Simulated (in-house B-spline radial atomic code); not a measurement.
Whole-atom quantities along the 44-electron series, configuration 1s2 2s2 2p6 3s2 3p6 3d10 4s2 4p6 4d3/2(4) 4d5/2(4). Breit and QED terms are first order and not part of the total energy; the density at the nucleus is averaged over the nuclear charge. Computed with a radial B-spline atomic code at the basis-set limit: Dirac-Hartree-Fock, jj configuration that fills j = l - 1/2 first, finite nuclei.

| ion | Z | E/Z² (Eh) | Σ<r²> (bohr²) | n(0)/Z³ (bohr⁻³) | Lamb diamagnetic shielding (ppm) | repulsion over attraction | Breit energy (eV) | self-energy (eV) | vacuum polarisation (eV) |
| --- | --- | --- | --- | --- | --- | --- | --- | --- | --- |
| Am51+ | 95 | -3.1747 | 2.0297 | 8.0039 | 13139.9 | 0.079452 | 1095.04 | 1060.67 | -262.48 |
| Cm52+ | 96 | -3.19 | 1.9693 | 8.5079 | 13378.8 | 0.078387 | 1137.21 | 1111.43 | -279.9 |
| Bk53+ | 97 | -3.2054 | 1.9113 | 8.9654 | 13621.8 | 0.077336 | 1180.64 | 1164.45 | -298.21 |
| Cf54+ | 98 | -3.2209 | 1.8557 | 9.4238 | 13869.8 | 0.076297 | 1225.42 | 1219.84 | -317.66 |
| Es55+ | 99 | -3.2365 | 1.8024 | 9.9352 | 14123.4 | 0.075265 | 1271.62 | 1277.73 | -338.5 |
| Fm56+ | 100 | -3.2524 | 1.751 | 10.447 | 14382.5 | 0.074244 | 1319.25 | 1338.26 | -360.64 |
| Md57+ | 101 | -3.2684 | 1.7017 | 11.027 | 14647.9 | 0.073229 | 1368.43 | 1401.64 | -384.43 |
| No58+ | 102 | -3.2846 | 1.6542 | 11.647 | 14919.8 | 0.072222 | 1419.17 | 1468.03 | -409.87 |

Question: With what power of Z does the column «Σ<r²> (bohr²)» change over this range?

Answer: A fit of the logarithm of its size against log Z from Z = 95 to 102 has slope -2.88. Unscreened non-relativistic hydrogenic orbitals would give -2.

Cost: 8 timed runs behind this took 0.38 to 0.59 s of wall time each (median 0.56 s), on one thread (processor not recorded).
